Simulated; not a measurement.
Values are calculated unless marked as measured or tabulated.
All-electron atom: Ac in [Rn] 6d1 7s2.

Level of theory: scalar-relativistic Kohn-Sham, PBEsol, spin-polarised, spherical densities, point nucleus; open shells are filled with parallel spins first (spin-orbit coupling, left out, can overturn this in heavy ions) (a radial shooting solver on a logarithmic mesh with Libxc functionals).

Energy parts (hartree):
part                       energy
total                 -25697.4483
kinetic                29857.0675
electron-nucleus      -64751.2351
Hartree                 9635.1211
exchange-correlation    -438.4018

Orbitals (lengths in bohr, moments of r in powers of bohr; r(max) is where P^2 peaks):
| orbital | occ. | eigenvalue (hartree) | <r^2> | r(max) |
|---|---|---|---|---|
| 1s down | 1 | -3935.469 | 0.0002868 | 0.008605 |
| 1s up | 1 | -3935.469 | 0.0002868 | 0.008605 |
| 2s up | 1 | -726.5237 | 0.004306 | 0.05077 |
| 2s down | 1 | -726.5233 | 0.004306 | 0.05077 |
| 2p up | 3 | -609.8684 | 0.003792 | 0.04303 |
| 2p down | 3 | -609.8681 | 0.003792 | 0.04303 |
| 3s up | 1 | -181.1637 | 0.02759 | 0.1435 |
| 3s down | 1 | -181.1636 | 0.02759 | 0.1435 |
| 3p up | 3 | -148.5129 | 0.02927 | 0.1455 |
| 3p down | 3 | -148.5127 | 0.02927 | 0.1455 |
| 3d up | 5 | -118.8024 | 0.02432 | 0.1188 |
| 3d down | 5 | -118.8022 | 0.02432 | 0.1188 |
| 4s up | 1 | -44.99896 | 0.1286 | 0.3203 |
| 4s down | 1 | -44.99866 | 0.1286 | 0.3203 |
| 4p up | 3 | -34.32453 | 0.1493 | 0.3410 |
| 4p down | 3 | -34.32424 | 0.1493 | 0.3410 |
| 4d up | 5 | -23.11527 | 0.1640 | 0.3446 |
| 4d down | 5 | -23.11492 | 0.1640 | 0.3446 |
| 4f up | 7 | -11.05266 | 0.1688 | 0.3019 |
| 4f down | 7 | -11.05227 | 0.1688 | 0.3019 |
| 5s up | 1 | -9.65540 | 0.5694 | 0.6736 |
| 5s down | 1 | -9.65428 | 0.5694 | 0.6736 |
| 5p up | 3 | -6.43266 | 0.7268 | 0.7485 |
| 5p down | 3 | -6.43162 | 0.7268 | 0.7485 |
| 5d up | 5 | -2.94286 | 1.050 | 0.8571 |
| 5d down | 5 | -2.94191 | 1.050 | 0.8571 |
| 6s up | 1 | -1.49514 | 2.862 | 1.461 |
| 6s down | 1 | -1.48996 | 2.846 | 1.460 |
| 6p up | 3 | -0.74416 | 4.417 | 1.751 |
| 6p down | 3 | -0.73361 | 4.375 | 1.746 |
| 7s up | 1 | -0.15241 | 20.64 | 3.730 |
| 7s down | 1 | -0.13760 | 21.48 | 3.770 |
| 6d up | 1 | -0.09046 | 14.64 | 2.661 |
| 6d down | 0 | -0.07413 | 15.45 | 2.650 |

The highest occupied level is 6d up at -2.462 eV. Spin moment in Bohr magnetons: 1. For comparison, the ionisation energy in NIST's Atomic Spectra Database is 5.380 eV (measured). In exact Kohn-Sham theory the highest level is minus the ionisation energy, but local and semilocal functionals leave it too shallow, through self-interaction and a potential that decays too fast; potentials with the right tail come closer.

The calculation behind this took 0.44 s (wall time) on one thread (processor not recorded).
